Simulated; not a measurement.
Te+, 51 electrons, occupied as [Kr] 4d10 5s2 5p3 (the NIST ground configuration).

Calculated with a radial shooting solver on a logarithmic mesh with Libxc functionals: scalar-relativistic Kohn-Sham, PW91, spin-unpolarised, spherical densities, finite nucleus; Fermi nuclear charge, rms radius 4.7423 fm.

Energy parts (Ry):
| part | energy |
|---|---|
| total | -13589.75097 |
| kinetic | 14237.68680 |
| electron-nucleus | -32838.00919 |
| Hartree | 5363.00858 |
| exchange-correlation | -352.43716 |

Orbitals (lengths in bohr, moments of r in powers of bohr):
| orbital | occ. | eigenvalue (Ry) | <1/r> |
|---|---|---|---|
| 1s | 2 | -2325.483 | 55.57 |
| 2s | 2 | -357.1932 | 12.72 |
| 2p | 6 | -320.7574 | 12.19 |
| 3s | 2 | -71.61585 | 4.544 |
| 3p | 6 | -59.76990 | 4.323 |
| 3d | 10 | -41.84682 | 4.088 |
| 4s | 2 | -12.74929 | 1.823 |
| 4p | 6 | -9.07718 | 1.664 |
| 4d | 10 | -3.72866 | 1.370 |
| 5s | 2 | -1.72945 | 0.6396 |
| 5p | 3 | -1.01045 | 0.5170 |

The highest occupied level is 5p at -13.748 eV. Summed over all electrons, <r^2> = 49.47 bohr^2, which gives a Langevin (diamagnetic) susceptibility term of -39.2 x 10^-6 cm^3/mol. The density falls to 0.001 e/bohr^3 at r = 4.25 bohr.

Cost: the run behind this took 0.13 s of wall time on one thread (processor not recorded).
